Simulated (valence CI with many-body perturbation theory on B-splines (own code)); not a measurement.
## E1 line list for Ds27+

Level of theory: relativistic CI+MBPT: five valence electrons over a frozen Dirac-Fock core [Xe] 4f14 5d10, radial functions for each j: 7 s, 7 p, 7 d, 7 f, 4 g, 2 h, with the one-electron correlation potential Σ1 (screened to all orders), the two-electron term Σ2, the three-electron term Σ3, Breit, model QED; selected single and double excitations, second order for the rest, scaled by the run's own slope (own B-spline code, finite nucleus).

No measured spectrum was set against this ion. As an estimate, large intervals hold to a few tenths of a per cent, small ones and those within an open d or f shell to about a per cent. Among the levels kept, up to 960 cm⁻¹ of a level comes from second order outside the variational space, and about a tenth of that is noise between levels of different J, which matters for small intervals. The start configuration was taken from a lighter ion of the sequence.

Lines 1 to 50 of 542 in falling wavelength, among levels below 191500 cm⁻¹, chosen from the strongest by gf and those to the six lowest levels. Wavelengths and rates use the calculated energies. Electric multipoles are in the length gauge, E1 and E2 with the static RPA response of the core. Weak lines are less certain than strong ones. Lines between different terms over intervals too small for the method are left out, as are lines whose strength nearly cancels. Where a level lies close to another of its J and parity, the split of strength between their lines is uncertain. The highest levels of a list are the least certain.

Levels are named by their leading jj configuration (3d3/2^4 stands for four electrons in 3d with j = 3/2), which in mixed levels can hold well under half, so a name can repeat and another be missing. Letters in brackets count levels of one name in rising energy.

| λ vac (Å) | Upper | Lower | A (s⁻¹) | S (a.u.) |
| --- | --- | --- | --- | --- |
| 20700 | (5f5/2^5) J=5/2 | (5f5/2^4 6s) J=3/2 | 2.01e+01 | 5.29e-04 |
| 20020 | (5f5/2^3 5f7/2^2) J=21/2 | (5f5/2^2 5f7/2^2 6s) J=21/2 | 1.66e+01 | 1.45e-03 |
| 19200 | (5f5/2^3 6s^2) J=3/2 | (5f5/2^4 6s) J=5/2 | 5.22e+01 | 7.29e-04 |
| 15150 | (5f5/2^4 5f7/2) J=11/2 [b] | (5f5/2^3 5f7/2 6s) J=13/2 [c] | 4.75e+01 | 9.79e-04 |
| 13800 | (5f5/2^2 5f7/2^2 6s) J=11/2 [j] | (5f5/2^3 5f7/2^2) J=11/2 [e] | 5.30e+01 | 8.25e-04 |
| 10330 | (5f5/2^3 5f7/2^2) J=13/2 [d] | (5f5/2 5f7/2^3 6s) J=15/2 [a] | 9.76e+01 | 7.44e-04 |
| 10280 | (5f5/2^3 6s^2) J=3/2 | (5f5/2^4 6s) J=3/2 | 1.40e+02 | 3.00e-04 |
| 10160 | (5f5/2^2 5f7/2^2 6s) J=15/2 [f] | (5f5/2^3 5f7/2^2) J=15/2 [c] | 8.86e+01 | 7.34e-04 |
| 8637 | (5f5/2^3 5f7/2^2) J=15/2 [c] | (5f5/2^2 5f7/2^2 6s) J=13/2 [f] | 1.30e+02 | 6.62e-04 |
| 8439 | (5f5/2^2 5f7/2^2 6s) J=9/2 [h] | (5f5/2^3 5f7/2^2) J=11/2 [b] | 1.95e+02 | 5.78e-04 |
| 7441 | (5f5/2^2 5f7/2 6s^2) J=11/2 [b] | (5f5/2^3 5f7/2 6s) J=9/2 [c] | 3.66e+02 | 8.93e-04 |
| 7323 | (5f5/2^3 5f7/2^2) J=13/2 [d] | (5f5/2^2 5f7/2^2 6s) J=15/2 [e] | 2.56e+02 | 6.93e-04 |
| 7091 | (5f5/2^2 5f7/2^2 6s) J=15/2 [f] | (5f5/2 5f7/2^2 6s^2) J=17/2 | 4.13e+02 | 1.16e-03 |
| 6567 | (5f5/2^2 5f7/2^2 6s) J=9/2 [g] | (5f5/2^3 5f7/2^2) J=7/2 [b] | 2.92e+02 | 4.08e-04 |
| 6397 | (5f5/2^4 5f7/2) J=9/2 [b] | (5f5/2^3 5f7/2 6s) J=9/2 [c] | 6.04e+02 | 7.81e-04 |
| 6036 | (5f5/2^3 5f7/2^2) J=17/2 [b] | (5f5/2^2 5f7/2^2 6s) J=15/2 [c] | 2.38e+02 | 4.64e-04 |
| 5791 | (5f5/2^2 5f7/2^2 6s) J=13/2 [h] | (5f5/2 5f7/2^2 6s^2) J=13/2 [b] | 4.28e+02 | 5.75e-04 |
| 5740 | (5f5/2^3 5f7/2^2) J=1/2 [b] | (5f5/2^2 5f7/2^2 6s) J=1/2 [c] | 1.83e+03 | 3.41e-04 |
| 5714 | (5f5/2^2 5f7/2^3) J=11/2 | (5f5/2^2 5f7/2^2 6s) J=9/2 [i] | 3.09e+02 | 3.41e-04 |
| 5589 | (5f5/2^2 5f7/2^2 6s) J=17/2 [a] | (5f5/2^2 5f7/2 6s^2) J=15/2 | 2.68e+02 | 4.15e-04 |
| 5363 | (5f5/2^2 5f7/2 6s^2) J=15/2 | (5f5/2^3 5f7/2 6s) J=15/2 [b] | 5.39e+02 | 6.57e-04 |
| 5191 | (5f5/2^2 5f7/2 6s^2) J=11/2 [b] | (5f5/2^3 5f7/2 6s) J=11/2 [c] | 1.36e+03 | 1.13e-03 |
| 5061 | (5f5/2 5f7/2^2 6s^2) J=17/2 | (5f5/2^2 5f7/2^2 6s) J=17/2 [c] | 3.32e+02 | 3.82e-04 |
| 5018 | (5f5/2^2 5f7/2^2 6s) J=9/2 [e] | (5f5/2^3 5f7/2^2) J=9/2 [a] | 8.66e+02 | 5.40e-04 |
| 4890 | (5f5/2^4 5f7/2) J=13/2 | (5f5/2^3 5f7/2 6s) J=15/2 [b] | 3.78e+02 | 3.05e-04 |
| 4874 | (5f5/2^3 5f7/2^2) J=5/2 [d] | (5f5/2^2 5f7/2^2 6s) J=3/2 [d] | 1.48e+03 | 5.07e-04 |
| 4785 | (5f5/2 5f7/2^3 6s) J=13/2 | (5f5/2^3 5f7/2^2) J=13/2 [b] | 4.44e+02 | 3.36e-04 |
| 4753 | (5f5/2^2 5f7/2 6s^2) J=15/2 | (5f5/2^3 5f7/2 6s) J=13/2 [b] | 7.07e+02 | 5.99e-04 |
| 4739 | (5f5/2^3 5f7/2^2) J=9/2 [b] | (5f5/2^2 5f7/2^2 6s) J=9/2 [b] | 7.33e+02 | 3.85e-04 |
| 4674 | (5f5/2^3 5f7/2^2) J=11/2 [e] | (5f5/2^2 5f7/2^2 6s) J=13/2 [e] | 8.58e+02 | 5.19e-04 |
| 4660 | (5f5/2^4 5f7/2) J=9/2 [b] | (5f5/2^3 5f7/2 6s) J=11/2 [c] | 5.74e+02 | 2.87e-04 |
| 4563 | (5f5/2^2 5f7/2^2 6s) J=5/2 [a] | (5f5/2^2 5f7/2 6s^2) J=5/2 [b] | 1.16e+03 | 3.27e-04 |
| 4514 | (5f5/2^3 5f7/2^2) J=11/2 [f] | (5f5/2^2 5f7/2^2 6s) J=11/2 [f] | 6.76e+02 | 3.68e-04 |
| 4463 | (5f5/2 5f7/2^2 6s^2) J=5/2 [a] | (5f5/2^2 5f7/2^2 6s) J=5/2 [b] | 1.84e+03 | 4.83e-04 |
| 4424 | (5f5/2^2 5f7/2^2 6s) J=3/2 [f] | (5f5/2 5f7/2^2 6s^2) J=3/2 [b] | 1.68e+03 | 2.87e-04 |
| 4411 | (5f5/2^3 5f7/2^2) J=13/2 [d] | (5f5/2^2 5f7/2^2 6s) J=13/2 [f] | 1.12e+03 | 6.66e-04 |
| 4396 | (5f5/2^2 5f7/2 6s^2) J=9/2 [a] | (5f5/2^3 5f7/2 6s) J=9/2 [a] | 6.55e+02 | 2.75e-04 |
| 4389 | (5f5/2^4 5f7/2) J=11/2 [a] | (5f5/2^3 5f7/2 6s) J=11/2 [b] | 1.06e+03 | 5.32e-04 |
| 4377 | (5f5/2^4 5f7/2) J=13/2 | (5f5/2^3 5f7/2 6s) J=13/2 [b] | 5.03e+02 | 2.92e-04 |
| 4376 | (5f5/2^2 5f7/2^2 6s) J=7/2 [f] | (5f5/2 5f7/2^2 6s^2) J=7/2 | 1.70e+03 | 5.61e-04 |
| 4324 | (5f5/2^2 5f7/2^2 6s) J=15/2 [f] | (5f5/2^3 5f7/2^2) J=13/2 [b] | 4.10e+02 | 2.62e-04 |
| 4320 | (5f5/2^2 5f7/2^2 6s) J=13/2 [g] | (5f5/2^3 5f7/2^2) J=13/2 [c] | 6.11e+02 | 3.40e-04 |
| 4257 | (5f5/2 5f7/2^3 6s) J=13/2 | (5f5/2^3 5f7/2^2) J=15/2 [b] | 5.91e+02 | 3.15e-04 |
| 4160 | (5f5/2^2 5f7/2^2 6s) J=7/2 [e] | (5f5/2^3 5f7/2^2) J=9/2 [a] | 1.44e+03 | 4.10e-04 |
| 4119 | (5f5/2^2 5f7/2 6s^2) J=15/2 | (5f5/2^3 5f7/2 6s) J=17/2 | 5.49e+02 | 3.03e-04 |
| 4115 | (5f5/2^2 5f7/2 6s^2) J=7/2 [a] | (5f5/2^3 5f7/2 6s) J=7/2 [a] | 9.84e+02 | 2.71e-04 |
| 4086 | (5f5/2^3 5f7/2^2) J=17/2 [b] | (5f5/2^2 5f7/2^2 6s) J=19/2 [a] | 4.15e+02 | 2.52e-04 |
| 4060 | (5f5/2^3 5f7/2^2) J=9/2 [d] | (5f5/2^2 5f7/2^2 6s) J=11/2 [d] | 9.53e+02 | 3.15e-04 |
| 4041 | (5f5/2^3 5f7/2^2) J=3/2 [b] | (5f5/2^2 5f7/2^2 6s) J=5/2 [b] | 2.57e+03 | 3.34e-04 |
| 3993 | (5f5/2^2 5f7/2^2 6s) J=15/2 [e] | (5f5/2 5f7/2^2 6s^2) J=15/2 | 7.12e+02 | 3.58e-04 |

Time and hardware: the calculation behind this took 23 min on one thread of Intel Xeon at 2.3 GHz. The host was shared, so the time is rough.
